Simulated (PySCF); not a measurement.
# (EtZn-mu-OMe)2: computed shieldings and shifts

(EtZn-mu-OMe)2, C6H16O2Zn2, point group C1.

Cartesian coordinates in Å; atom numbers follow the order of the lines, from 1:
```xyz
26

Zn   -1.358   -0.267    0.682
C    -3.197   -0.815    1.099
C    -4.060   -1.138   -0.118
O     0.475   -0.866    0.964
C     0.962   -1.931    1.717
Zn    1.425    0.557    0.029
C     3.262    1.102   -0.402
C     3.878    0.406   -1.614
O    -0.410    1.133   -0.289
C    -0.897    2.288   -0.894
H    -3.152   -1.688    1.775
H    -3.668   -0.011    1.691
H    -4.166   -0.271   -0.792
H    -3.638   -1.957   -0.724
H    -5.083   -1.448    0.162
H     1.948   -2.269    1.349
H     0.283   -2.803    1.671
H     1.084   -1.669    2.786
H     3.267    2.196   -0.553
H     3.889    0.928    0.491
H     3.301    0.589   -2.535
H     4.909    0.748   -1.814
H     3.926   -0.687   -1.484
H    -1.895    2.121   -1.340
H    -0.995    3.128   -0.179
H    -0.231    2.629   -1.708
```

GIAO calculations in PySCF on the PBE0-D3(BJ)/def2-SVP structure: isolated species, non-relativistic, equivalent atoms averaged; basis pcSseg-1 (pcSseg-2 on Zn).

(1) Give the isotropic shieldings (ppm) with B3LYP, PBE, PBE0.

(2) And the chemical shifts, against references computed in the same way?

(3) Which part of the shielding of Zn1/Zn6 depends on the functional?

Results:

(1) 
```csv
atoms,environment,B3LYP,PBE,PBE0
Zn1/Zn6,"Zn bonded to C, 2 O",1619,1566,1641
O4/O9,"oxygen bonded to C, 2 Zn",314.5,301.2,325.6
C5/C10,"carbon bonded to O, 3 H",121.5,120.8,127.5
C3/C8,"carbon bonded to C, 3 H",164.0,164.9,170.3
C2/C7,"carbon bonded to C, Zn, 2 H",179.8,178.1,187.1
H16/H17/H18/H24/H25/H26,hydrogen on a carbon bonded to O,27.55,27.22,27.48
H13/H14/H15/H21/H22/H23,hydrogen on a carbon bonded to C,30.04,29.84,29.97
H11/H12/H19/H20,"hydrogen on a carbon bonded to C, Zn",30.81,30.43,30.80
HOMO–LUMO gap (eV),–,6.33,4.76,6.82
```

(2) 
```tsv
atoms	nucleus, reference	B3LYP	PBE	PBE0
O4/O9	¹⁷O, H2O	19.6	33.4	9.0
C5/C10	¹³C, TMS	57.8	59.2	56.9
C3/C8	¹³C, TMS	15.2	15.1	14.1
C2/C7	¹³C, TMS	-0.6	2.0	-2.7
H16/H17/H18/H24/H25/H26	¹H, TMS	3.83	3.98	3.79
H13/H14/H15/H21/H22/H23	¹H, TMS	1.34	1.36	1.29
H11/H12/H19/H20	¹H, TMS	0.57	0.77	0.46
```

(3) Diamagnetic: B3LYP 2530, PBE 2530, PBE0 2530 ppm; paramagnetic: B3LYP -911, PBE -964, PBE0 -889 ppm. The diamagnetic part, set mainly by inner electrons, hardly moves; the paramagnetic part goes with low-lying magnetically allowed excitations and carries the spread.

Experimental scales use liquid or dissolved standards, which lie at an offset from isolated H2O (liquid H2O: subtract about 36 ppm).

Wall-clock times with 26 atoms in the input: B3LYP/pcSseg-1 Zn:pcSseg-2 NMR shielding, 63 s; PBE/pcSseg-1 Zn:pcSseg-2 NMR shielding, 69 s; PBE0/pcSseg-1 Zn:pcSseg-2 NMR shielding, 77 s. They ran on 2 threads of AMD EPYC 9R45. Each time covers all that its run computed. The hosts were shared with other jobs.
